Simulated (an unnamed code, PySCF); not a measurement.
Two spin states of each member, B-XY, Y = amino. Gas-phase values, no solvent. Strings in code marks are SMILES.

Quantity: adiabatic spin-state energy, in kcal/mol. Levels without diffuse functions put anions too high. A triplet anion may not bind its outermost electron; the gap then depends on how diffuse the basis is and is not a converged valence singlet–triplet gap. The levels below differ in basis as well as in method, and the spread is widest for `N[B-]N`.

Level 1: BLYP/aug-cc-pVTZ // PBE0-D3(BJ)/def2-TZVPD (unnamed code)
Level 2: LC-ωPBE/aug-cc-pVTZ // PBE0-D3(BJ)/def2-TZVPD (unnamed code)
Level 3: PBE-D3(BJ)/def2-TZVPD // PBE0-D3(BJ)/def2-TZVPD (PySCF)
Level 4: HF/STO-3G // PBE0-D3(BJ)/def2-TZVPD (PySCF)

```tsv
species	level 1	level 2	level 3	level 4
`N[B-][SiH3]`: multiplicity 3 minus multiplicity 1	18.6	10.9	15.1	-8.18
`N[B-]C=O`: multiplicity 3 minus multiplicity 1	16.2	6.83	13.5	-28.1
`N[B-]N`: multiplicity 3 minus multiplicity 1	13.2	2.95	20.0	59.7
`C=C[B-]N`: multiplicity 3 minus multiplicity 1	15.3	8.93	15.1	-23.4
`N[B-]S`: multiplicity 3 minus multiplicity 1	20.5	15.4	24.3	38.2
```
